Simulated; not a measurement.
**Reading a saddle point**

A first-order saddle point of C2H7BO2, singlet, PBE0-D4/def2-TZVP, with one imaginary mode of 1236i cm⁻¹:

```xyz
12
angstrom
B -0.9190 0.4044 0.2103
O -0.0587 0.1447 -1.0885
C 1.3621 0.0651 -1.0386
O -1.4320 1.5391 -0.1088
H -0.5568 1.1508 -1.1470
C -0.8990 -0.6506 1.3517
H 1.6408 -0.8822 -0.5767
H 1.7492 0.0964 -2.0565
H 1.7809 0.8928 -0.4591
H 0.1067 -0.7693 1.7677
H -1.2073 -1.6334 0.9830
H -1.5669 -0.3578 2.1624
```

Computed with an electronic-structure code (basis: def2-TZVPP and def2-QZVPP); correlated methods freeze the cores. Extrapolation: Hartree–Fock as exp(−7.88 √X), correlation as X^−2.97.

Which contacts change along the imaginary mode, and what lies on either side? (A judgement: the text doesn't fix the answer.)

Computed: The step is C₂H₇BO₂ ([CH3][O][B]([CH3])[OH]) → CH₃BO ([CH3][B][O]) + CH₄O ([CH3][OH]), with the molecules in contact on both sides. Shortening one way: O2–H5; lengthening the same way: B1–O2, O4–H5.
```
 pair  one side (Å)  saddle (Å)  other side (Å)
O2–H5          2.35        1.12            0.96
B1–O2          1.37        1.58            2.92
O4–H5          0.96        1.41            2.13
```

Which side is lower, and how far does the saddle lie above each? (An estimate is asked for; the value comes from the calculation.)

Computed: The side with B1–O2, O4–H5 short is lower by 35.63 kcal/mol; the saddle lies 51.06 kcal/mol above it and 15.44 kcal/mol above the other (CCSD(T) at an estimated basis limit (MP2 extrapolated from triple and quadruple zeta, plus CCSD(T) − MP2 in triple zeta); electronic energies).

T1 diagnostic: at most 0.015.

Labels in which every atom is bracketed show which atoms are joined, not bond orders.

For scale, one of the runs: CCSD(T)/def2-TZVPP, 253 basis functions, launched by `dft run in.yaml --threads 4 --pin off --events-out ev --progress --plain --max-ram 9574MiB`. The run took 3.2 min on 4 CPU threads of an Arm Neoverse V1 (shared host), with 6 GiB of host memory at its peak.
